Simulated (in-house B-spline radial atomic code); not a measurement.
Successive ionisation energies of radon; each step leads to the configuration of the next row (after the last: bare). Dirac energy differences include first-order Breit, QED and recoil terms. NIST's values go from ground level to ground level; the uncertainty of those that are theory runs from under 0.1 % in few-electron ions to several per cent in heavy many-electron ones. Computed with a B-spline radial code for spherical atoms: Dirac-Hartree-Fock, jj configuration that fills j = l - 1/2 first, finite nuclei.

A number in brackets counts the electrons of a j subshell.

| ion | configuration | ionisation energy (eV) | tabulated value (eV) | tabulated kind | computed minus tabulated (eV) | highest orbital | largest mean radius (bohr) |
| --- | --- | --- | --- | --- | --- | --- | --- |
| Rn69+ | [Ne] 3s2 3p1/2(2) 3p3/2(3) | 8411.0 | 8410 | tabulated theory | 1 | 3p3/2 | 0.1565 |
| Rn70+ | [Ne] 3s2 3p1/2(2) 3p3/2(2) | 8561.2 | 8570 | tabulated theory | -9 | 3p3/2 | 0.15584 |
| Rn71+ | [Ne] 3s2 3p1/2(2) 3p3/2(1) | 8712.3 | 8710 | tabulated theory | 2 | 3p3/2 | 0.15519 |
| Rn72+ | [Ne] 3s2 3p1/2(2) | 9606.8 | 9610 | tabulated theory | -3 | 3p1/2 | 0.15104 |
| Rn73+ | [Ne] 3s2 3p1/2(1) | 9780.6 | 9780 | tabulated theory | 1 | 3p1/2 | 0.15053 |
| Rn74+ | [Ne] 3s2 | 10122.9 | 10120 | tabulated theory | 3 | 3s1/2 | 0.15002 |
| Rn75+ | [Ne] 3s1 | 10286.0 | 10290 | tabulated theory | -4 | 3s1/2 | 0.14947 |
| Rn76+ | [He] 2s2 2p6 | 21768.5 | 21770 | tabulated theory | -2 | 2p3/2 | 0.061564 |
| Rn77+ | [He] 2s2 2p1/2(2) 2p3/2(3) | ? | ? | tabulated theory | ? | ? | ? |
| Rn78+ | [He] 2s2 2p1/2(2) 2p3/2(2) | 22583.2 | 22600 | tabulated theory | -17 | 2p3/2 | 0.061126 |
| Rn79+ | [He] 2s2 2p1/2(2) 2p3/2(1) | 22995.6 | 22990 | tabulated theory | 6 | 2p3/2 | 0.060908 |
| Rn80+ | [He] 2s2 2p1/2(2) | 26312.1 | 26310 | tabulated theory | 2 | 2p1/2 | 0.060691 |
| Rn81+ | [He] 2s2 2p1/2(1) | 26829.2 | 26830 | tabulated theory | -1 | 2p1/2 | 0.060428 |
| Rn82+ | [He] 2s2 | ? | ? | tabulated theory | ? | ? | ? |
| Rn83+ | [He] 2s1 | 27902.1 | 27903.1 | tabulated theory | -1 | 2s1/2 | 0.059931 |
| Rn84+ | 1s2 | ? | ? | tabulated theory | ? | ? | ? |
| Rn85+ | 1s1 | 112841.2 | 112842.2 | tabulated theory | -1 | 1s1/2 | 0.014884 |

Question: Fill in the row of Rn77+.

Answer: ionisation energy (eV): 22174.1; tabulated value (eV): 22160; computed minus tabulated (eV): 14; highest orbital: 2p3/2; largest mean radius (bohr): 0.061345.

Question: Fill in the row of Rn82+.

Answer: ionisation energy (eV): 27485.4; tabulated value (eV): 27490; computed minus tabulated (eV): -5; highest orbital: 2s1/2; largest mean radius (bohr): 0.060165.

Question: Fill in the row of Rn84+.

Answer: ionisation energy (eV): 110839.4; tabulated value (eV): 110846.3; computed minus tabulated (eV): -7; highest orbital: 1s1/2; largest mean radius (bohr): 0.014965.

Question: Where is the largest jump?

Answer: From Rn83+ to Rn84+, by a factor of 3.97 (27902 to 110840 eV); the highest orbital goes from 2s1/2 to 1s1/2.

Run times: 17 timed runs behind this needed 0.12 to 0.44 s of wall time each (median 0.18 s), on one thread (processor not recorded).
